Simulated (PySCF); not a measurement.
# Löwdin shares of the frontier orbitals

Species: C4H11FSi2.
Z-matrix (Å and degrees, GFN2-xTB geometry), rows numbered from 1:
```
F 
C   1  1.3740
C   2  1.5023  1  112.70
C   3  1.3305  2  122.82  1    27.57
Si  4  1.8813  3  127.46  2     1.11
C   3  1.4950  2  113.75  1  -151.50
Si  6  1.9137  3  110.93  2    88.54
H   2  1.0959  1  106.49  3  -121.80
H   2  1.0984  1  106.43  3   121.66
H   4  1.0837  3  116.21  2  -179.63
H   5  1.4694  4  105.81  3   165.92
H   5  1.4613  4  111.24  3   -75.54
H   5  1.4638  4  110.69  3    48.69
H   6  1.0902  3  109.73  2  -151.37
H   6  1.0912  3  110.18  2   -33.30
H   7  1.4641  6  107.93  3  -179.75
H   7  1.4609  6  108.76  3    60.12
H   7  1.4636  6  109.55  3   -60.52
```

The calculation used TDDFT wB97X-D/def2-SVPD, vertical, gas phase, core orbitals frozen in the response (PySCF).

Kohn–Sham orbitals with the atoms that hold most of them (Löwdin shares over 4%, at most four atoms; ? is withheld):

```csv
orbital,ε (eV),atoms
LUMO+2,2.29,"Si7 49%, H18 11%, H17 10%, H16 8%"
LUMO+1,1.83,"Si7 29%, C6 9%, Si5 7%, H15 6%"
LUMO,1.12,"C3 25%, C4 24%, Si5 12%, Si7 7%"
HOMO,-9.01,?
HOMO-1,-10.69,?
HOMO-2,-11.09,"Si5 35%, H11 32%, C4 8%, F1 6%"
HOMO-3,-11.54,"Si5 28%, H12 17%, H13 16%, C6 10%"
```

Which atoms hold the HOMO, and with what shares?

C4 (bonded to C, Si and H) 32%; C3 (bonded to 3 C) 26%; C6 (bonded to C, Si and 2 H) 10%; Si7 (bonded to C and 3 H) 6%. By element: carbon 68% or more, silicon 6% or more.

Which atoms hold the HOMO-1, and with what shares?

C4 (bonded to C, Si and H) 26%; Si5 (bonded to C and 3 H) 19%; C3 (bonded to 3 C) 10%; C6 (bonded to C, Si and 2 H) 9%. By element: carbon 45% or more, silicon 19% or more.

How does S1 compare with the orbital gap of 10.14 eV?

S1 is at 6.15 eV (f = 0.427), 3.99 eV below the gap, made of HOMO→LUMO (96%). 

One configuration dominates each of S1, S2 and S3. Which, and how do the shares of the two leading atoms of either orbital change from the occupied to the empty one?

- S1 (6.15 eV, f 0.427), HOMO→LUMO (96%): C4 32% → 24%, C3 26% → 25%
- S2 (6.82 eV, f 0.0029), HOMO-1→LUMO (78%): C4 26% → 24%, Si5 19% → 12%, C3 10% → 25%
- S3 (6.86 eV, f 0.014), HOMO→LUMO+1 (75%): C4 32% → at most 6%, C3 26% → at most 6%, Si7 6% → 29%, C6 10% → 9%

One conformer stands for the species.

Run time: the TDDFT wB97X-D/def2-SVPD run behind this (18 atoms in its input) took 63 s of wall time on one thread of Intel Xeon Platinum 8488C, with a peak memory of 1.1 GiB. The host was shared with other jobs.
